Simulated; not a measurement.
All-electron atom: Th I in [Rn] 6d2 7s2.

Method: Dirac Kohn-Sham, Slater X-alpha with alpha = 0.567, spin-unpolarised, spherical densities, finite nucleus; open shells fill j = l - 1/2 first; Fermi nuclear charge, rms radius 5.7848 fm; computed with a radial shooting solver on a logarithmic mesh with Libxc functionals.

Energy parts (eV):
part                   energy
total              -719308.17
kinetic             869754.90
electron-nucleus  -1848087.55
Hartree             269094.80
exchange            -10070.32

Orbitals (lengths in bohr, moments of r in powers of bohr; r(max) is where P^2 peaks):
orbital,occ.,eigenvalue (eV),<r^4>,<1/r>,r(max)
1s1/2,2,-109424.7,2.214e-07,117.6,0.008465
2s1/2,2,-20246.63,0.00003042,29.60,0.05029
2p1/2,2,-19525.45,0.00001748,29.58,0.03606
2p3/2,4,-16107.64,0.00003186,22.19,0.04474
3s1/2,2,-5063.154,0.001086,10.79,0.1418
3p1/2,2,-4731.820,0.0009238,10.71,0.1314
3p3/2,4,-3950.095,0.001432,8.757,0.1487
3d3/2,4,-3413.201,0.0009130,8.662,0.1145
3d5/2,6,-3252.828,0.001036,8.260,0.1192
4s1/2,2,-1265.457,0.02245,4.620,0.3162
4p1/2,2,-1116.949,0.02298,4.514,0.3123
4p3/2,4,-915.5468,0.03447,3.837,0.3464
4d3/2,4,-675.7021,0.03686,3.656,0.3347
4d5/2,6,-638.5249,0.04130,3.514,0.3446
4f5/2,6,-323.9556,0.04681,3.234,0.2948
4f7/2,8,-314.5224,0.04951,3.181,0.2991
5s1/2,2,-275.7302,0.4239,2.031,0.6626
5p1/2,2,-219.1120,0.5179,1.920,0.6836
5p3/2,4,-172.8578,0.7862,1.671,0.7566
5d3/2,4,-89.9338,1.413,1.443,0.8265
5d5/2,6,-83.1889,1.602,1.391,0.8511
6s1/2,2,-42.8786,10.32,0.8577,1.422
6p1/2,2,-26.6714,17.13,0.7576,1.556
6p3/2,4,-18.9854,29.12,0.6549,1.750
7s1/2,2,-3.1822,686.4,0.2956,3.612
6d3/2,2,-1.7899,353.7,0.3976,2.460
6d5/2,0,-1.3438,500.1,0.3713,2.587

The highest occupied level is 6d3/2 at -1.790 eV. For comparison, the ionisation energy in NIST's Atomic Spectra Database is 6.307 eV (measured). In exact Kohn-Sham theory the highest level is minus the ionisation energy, but local and semilocal functionals leave it too shallow, through self-interaction and a potential that decays too fast; potentials with the right tail come closer. The density falls to 0.001 e/bohr^3 at r = 5.59 bohr.

Beside tabulated values, note that spin-unpolarised runs miss the spin-polarisation part of the exchange energy of open shells.

The run behind this took 0.16 s of wall time on one thread (processor not recorded).
